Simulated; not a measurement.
```yaml
crystal:
  periodic: [false, false, false]
  atoms:
    - {symbol: C, position_ang: [-1.085594, 1.601632, 0.430368]}
    - {symbol: Sc, position_ang: [-0.291560, -0.424742, -0.326313]}
    - {symbol: C, position_ang: [1.864179, -0.844770, -0.122339]}
    - {symbol: O, position_ang: [-1.620372, -1.706031, -0.731178]}
    - {symbol: H, position_ang: [-1.764368, 2.057752, -0.281842]}
    - {symbol: H, position_ang: [-1.862048, 1.530697, 1.235184]}
    - {symbol: H, position_ang: [-0.329165, 2.283107, 0.695565]}
    - {symbol: H, position_ang: [2.290808, -1.191456, -0.981156]}
    - {symbol: H, position_ang: [2.088406, -1.179197, 1.024626]}
    - {symbol: H, position_ang: [2.355364, 0.247947, -0.064237]}
    - {symbol: H, position_ang: [-2.125319, -2.406382, -0.888909]}
basis:
  gaussian: {orbitals: def2-mTZVP, fitting: {mean_field: cc-pVTZ-jkfit}}
hamiltonian: {xc: {name: PBE0-DH}, pseudopotentials: {relativity: scalar}}
```

```sh
$ dft run in.yaml --threads 4 --pin off --events-out ev --progress --plain --max-ram 10444MiB
```

Problem. How does the program answer? (Best estimate.)

Solution. Computed: The program refused the input.
```
Functional definition: PBE0-DH
Error: <dir> the basis set cc-pVTZ-JKFIT has no functions for Sc
```
